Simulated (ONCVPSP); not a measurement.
**Scattering properties, ONCV potential for Th (Z = 90)**

Th, optimised norm-conserving Vanderbilt (ONCV), made with ONCVPSP 4.0.1 (PBEsol, scalar-relativistic). Core [Xe] 4f14 5d10, reference 6s2 6p6 6d2 7s1 7p1. Waves: 6s+7s: rc 2.35 bohr, ncon 4, nbas 7, qcut 4.9 1/bohr, 2 projectors; 6p+7p: rc 2.80 bohr, ncon 4, nbas 8, qcut 4.4 1/bohr, 3 projectors, debl 2.8 Ha; 6d: rc 4.00 bohr, ncon 3, nbas 8, qcut 4.4 1/bohr, 1 projector; f scattering state at 0.32 Ha: rc 4.00 bohr, ncon 4, nbas 9, qcut 3.2 1/bohr, 2 projectors, debl 1.9 Ha. Local part: polynomial inside 2.30 bohr (lpopt 5, dvloc0 4 Ha). Core correction: polynomial model core, fcfact 0.35.

In the f channel the program set the typed energies aside and used -0.189, 1.711 Ha.

The phase is arctan(r·R′/R) of the radial function R(r), unwrapped; energies in Ha, scanned from -3 to 5 Ha. A pole is an energy at which the radial function vanishes at the test radius. The pseudo phase is shifted by a multiple of π to meet the all-electron one at the reference energy, and phase errors are pseudo minus all-electron; the curves can meet again beyond the range given. Levels narrower than the energy grid can be missing from the lists of poles.

Q: For each channel, where are the poles, and over which energies does the pseudopotential scatter like the atom?

A:

```
channel  radius (bohr)  reference energy (Ha)  poles, all-electron       poles, pseudo  unbroken range about the reference energy with phases within 0.05 rad  phase error 1 Ha above the reference energy (rad)
      s           2.38                  -0.19          -1.47, 3.56  -2.17, -1.47, 3.86                                                             above -2.0                                             +0.024
      p           2.83                  -0.07          -0.69, 2.72         -0.69, 2.72                                                              below 4.7                                             -0.000
      d           4.06                  -0.15    -0.02, 1.45, 3.77   -0.02, 1.39, 3.49                                                              below 0.4                                             -0.018
      f           4.06                  -0.19    -0.17, 0.93, 2.65         -0.17, 2.21                                                           -0.2 to -0.2                                             +2.844
```

Note: ghosts flagged at negative energy: s at -59.2 eV (a further GHOST(-) flag falls on a real empty level of the atom); GHOST(+) flags only above 600 eV. A true bound ghost makes a file unfit for plane-wave use.

Phases in the p channel:

```csv
E (Ha),all-electron,pseudo
-2.98,1.375,1.375
-2.76,1.361,1.361
-2.54,1.345,1.345
-2.32,1.325,1.325
-2.10,1.297,1.297
-1.88,1.256,1.256
-1.66,1.189,1.189
-1.44,1.048,1.048
-1.22,0.542,0.542
-1.00,-1.034,-1.034
-0.78,-1.498,-1.498
-0.56,-1.649,-1.649
-0.34,-1.746,-1.746
-0.12,-1.840,-1.840
0.10,-1.965,-1.965
0.32,-2.185,-2.185
0.54,-2.680,-2.680
0.76,-3.564,-3.564
0.98,-4.120,-4.121
1.20,-4.356,-4.356
1.42,-4.476,-4.476
1.64,-4.549,-4.549
1.86,-4.599,-4.599
2.08,-4.636,-4.636
2.30,-4.666,-4.666
2.52,-4.692,-4.692
2.74,-4.715,-4.715
2.96,-4.737,-4.737
3.18,-4.759,-4.759
3.40,-4.784,-4.784
3.62,-4.811,-4.812
3.84,-4.846,-4.847
4.06,-4.894,-4.896
4.28,-4.968,-4.973
4.50,-5.107,-5.122
4.72,-5.456,-5.523
4.94,-6.463,-6.640
```

The ONCVPSP run behind this took 7.5 s of wall time on one thread (processor not recorded).
